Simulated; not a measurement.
Reaction (silylene formation by 1,1-elimination): `[CH3][SnH2][SiH2]Cl` → `[CH3][SnH3]` + `[SiH]Cl`

Computed with an electronic-structure code on PBE0-D4/def2-TZVP structures; ΔE is electronic, products minus reactants. CCSD(T)/CBS adds triple-zeta CCSD(T) − MP2 to the extrapolated MP2 energy (def2 sets, frozen cores). This one scheme is used for every species. Functionals use def2-TZVPP. Elements past krypton have def2 core potentials. For Sn outer-core shells are correlated without core-valence functions, which leaves a few kJ/mol of doubt a bond. Each species was taken in one conformer, which may not be the lowest.

CCSD(T)/CBS gives +53.4 kcal/mol.

(1) Another level gave +50.0 kcal/mol. Which?
A. HF/def2-TZVPP
B. PBE0-D4/def2-TZVPP
C. PBE0/def2-TZVPP
D. B2PLYP/def2-TZVPP

Largest T1 diagnostic among the species: 0.013.

## Answers

(1) D. B2PLYP 50.0, HF/def2-TZVPP 47.4, PBE0 53.5, PBE0-D4 55.6 kcal/mol.

The D4 term adds +3.7 kcal/mol with B3LYP and +2.1 kcal/mol with PBE0; it sums over pairs of atoms, weighted by their polarisabilities, and B3LYP, whose exchange is more repulsive, gets the larger term. From PBE to PBE0 (25 % exact exchange), in def2-TZVPP and without D4, ΔE moves by +2.8 kcal/mol. In def2-TZVPP, CCSD(T) changes the Hartree–Fock value by +3.1 kcal/mol (the triples alone add +0.7 kcal/mol) and MP2 changes it by +7.7 kcal/mol.

B3LYP here is the variant with VWN-RPA as its local correlation; programs differ in this.

CCSD(T)/CBS has its own doubt, a few kJ/mol and more with outer-core shells, so smaller differences from it don't rank the levels.

Wall times of runs on species here (3 to 11 atoms): PBE0-D4/def2-TZVPP single point (3 runs), 0.91 to 3.8 s each on 2 to 4 threads; PBE0-D4/def2-TZVP relaxation (3 runs), 4.8 to 46 s each on 2 to 4 threads; CCSD(T)/def2-TZVPP single point (3 runs), 2.2 s to 3.6 min each on 2 to 4 threads; PBE0-D4/def2-TZVP vibrational analysis (2 runs), 11 to 30 s each on 2 threads. The processor was Arm Neoverse V1 (where recorded). Some hosts were shared with other jobs. The program was a development build.
